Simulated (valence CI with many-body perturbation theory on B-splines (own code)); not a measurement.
**Missing levels of Rn⁸¹⁺**

Calculated by relativistic CI+MBPT: three valence electrons over a frozen Dirac-Fock core [He], a basis of 11 s, 11 p, 10 d, 8 f, 5 g, 2 h functions for each j, with the one-electron correlation potential Σ1, the two-electron term Σ2, the three-electron term Σ3, Breit, model QED; selected CI, second order for the rest, scaled by the run's own slope (own B-spline code, finite nucleus).

The last digits are not significant, and no measured levels were compared; by estimate large intervals hold to a few tenths of a per cent, small ones and those within an open d or f shell to about a per cent.

```tsv
Level	E (eV)
(2s^2 2p1/2) J=1/2	0.0
(2s 2p1/2^2) J=1/2	?
(2s^2 2p3/2) J=3/2	2948.6
(2s 2p1/2 2p3/2) J=3/2 [a]	3201.8
(2s 2p1/2 2p3/2) J=5/2	3244.8
(2s 2p1/2 2p3/2) J=1/2	?
(2s 2p1/2 2p3/2) J=3/2 [b]	3338.7
(2p1/2^2 2p3/2) J=3/2	3704.3
(2s 2p3/2^2) J=5/2	6168.2
(2s 2p3/2^2) J=1/2	?
(2s 2p3/2^2) J=3/2	6304.0
(2p1/2 2p3/2^2) J=3/2	6590.2
(2p1/2 2p3/2^2) J=5/2	?
(2p1/2 2p3/2^2) J=1/2	6685.4
(2p3/2^3) J=3/2	?
(2s^2 3s) J=1/2	?
(2s^2 3p1/2) J=1/2	15356.5
(2s 2p1/2 3s) J=1/2 [a]	15480.8
(2s 2p1/2 3s) J=3/2	15513.0
(2s 2p1/2 3s) J=1/2 [b]	15553.8
```

Levels are named by their leading jj configuration (3d3/2^4 stands for four electrons in 3d with j = 3/2), which in mixed levels can hold well under half, so a name can repeat and another be missing. Letters in brackets count levels of one name in rising energy.

(1) The levels stand in rising order. What does the calculation give for the missing energies?

Answers

(1) (2s 2p1/2^2) J=1/2 356.3; (2s 2p1/2 2p3/2) J=1/2 3337.8; (2s 2p3/2^2) J=1/2 6303.5; (2p1/2 2p3/2^2) J=5/2 6612.0; (2p3/2^3) J=3/2 9591.8; (2s^2 3s) J=1/2 15241.7.

Run time: the run behind this took 95 s (wall time) on one thread of Arm Neoverse V1. The host was shared with other jobs.
